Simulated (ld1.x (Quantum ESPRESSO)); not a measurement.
## Pseudopotential generation for Hg: RRKJ, PBE, scalar-relativistic.

ld1.x (Quantum ESPRESSO) 7.5 was run on this input:

```
&input
   title='Hg', zed=80., rel=1, dft='PBE', iswitch=3,
   config='[Xe] 4f14 5d10 5f-2 6s2 6p0',
   nld=4, rlderiv=2.00, eminld=-11.0, emaxld=5.0, deld=0.04
 /
 &inputp
   pseudotype=2, tm=.false., rho0=0.001, lloc=1,
   nlcc=.true., rcore=0.70,
   file_pseudopw='Hg.UPF', file_wfcaegen='ae.wfc', file_wfcncgen='nc.wfc', file_beta='beta', file_chi='chi'
 /
4
5S  1  0   2.00   0.00  1.50  1.50  0.0
5D  3  2  10.00   0.00  1.85  1.85  0.0
5F  4  3  -2.00   0.45  1.80  1.80  0.0
5P  2  1   6.00   0.00  1.30  1.30  0.0
 &test
   configts(1)='5s2 5p6 5d10 6s2 6p0'
 /
```

Command:

```bash
ld1.x < Hg.in > Hg.out
```

The program printed (shortened: banner, matrices, multipoles, cross overlaps and the repeated all-electron block are left out):

```
[... start of the log left out ...]
       r < 0.71 : rho core = a sin(br)/r    a=  61.58  b=   3.78

      Integrated core pseudo-charge :  17.18

      Wfc   5S  rcut= 1.481  Estimated cut-off energy=       25.58 Ry
      Using 4 Bessel functions for this wfc, rho(0) = 0.001
      This function has    0 nodes for 0 < r <    1.481

      Wfc   5D  rcut= 1.855  Estimated cut-off energy=       68.43 Ry
      This function has    0 nodes for 0 < r <    1.855

      Wfc   5F  rcut= 1.809  Estimated cut-off energy=       86.12 Ry
      This function has    0 nodes for 0 < r <    1.809

       Warning: n=2, l=0 expected 1 nodes, found 2
       Setting wfc to zero for this iteration
       (This warning will only be printed once per wavefunction)

     ------------------- End of pseudopotential generation -------------------

     Computing logarithmic derivative in   2.01223

       Warning: n=1, l=0 expected 0 nodes, found 1
       Setting wfc to zero for this iteration
       (This warning will only be printed once per wavefunction)

       Warning: n=3, l=2 expected 0 nodes, found 1
       Setting wfc to zero for this iteration
       (This warning will only be printed once per wavefunction)

 %%%%%%%%%%%%%%%%%%%%%%%%%%%%%%%%%%%%%%%%%%%%%%%%%%%%%%%%%%%%%%%%%%%%%%%%%%%%%%
     Error in routine run_pseudo (1):
     Errors in PS-KS equation
 %%%%%%%%%%%%%%%%%%%%%%%%%%%%%%%%%%%%%%%%%%%%%%%%%%%%%%%%%%%%%%%%%%%%%%%%%%%%%%

     stopping ...
```

The run stopped because the pseudo-atom solver did not find the valence states with the expected number of nodes, which is the usual sign of a ghost state.

The run took about 1.6 s on one core of a shared server CPU.
